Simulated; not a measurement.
`F[C]1=C[CH2][AlH]1`. Total charge 0; spin multiplicity 1.

Cartesian coordinates in Å:
```
F 1.790 0.853 1.681
C 0.979 0.459 0.696
C -0.238 -0.074 0.909
C -0.943 -0.433 -0.389
Al 0.707 0.273 -1.200
H -0.676 -0.235 1.896
H -1.880 0.113 -0.531
H -1.163 -1.500 -0.475
H 1.423 0.544 -2.588
```

Task: List the harmonic frequencies (cm⁻¹, unscaled) at PBE0-D4/def2-TZVP. (An estimate is asked.)

Result: Computed: 124, 317, 337, 490, 492, 553, 601, 704, 705, 876, 954, 1085, 1109, 1218, 1252, 1448, 1616, 1929, 3065, 3105, 3113.

Task: Is this a minimum?

Result: Yes, all 21 modes are real.

Task: Give the ideal-gas thermochemistry at 298.15 K and 1 bar (rigid rotor, harmonic oscillator; point group Cs, symmetry number 1).

Result: Zero-point energy 150.1 kJ/mol; H(298) − E = 167.1 kJ/mol; entropy 311.3 J/(mol·K), of which translation 164.4, rotation 109.1, vibration 37.8; G(298) − E = 74.3 kJ/mol.

Task: Rotational constants (cm⁻¹)?

Result: 0.2507, 0.1134, 0.07921.

Wall-clock times of runs on this molecule (9 atoms): PBE0-D4/def2-TZVP relaxation, 33 s; PBE0-D4/def2-TZVP vibrational analysis, 3.2 min. They ran on 2 threads of Arm Neoverse V1. The hosts were shared, so the times are rough. The program was a development build.
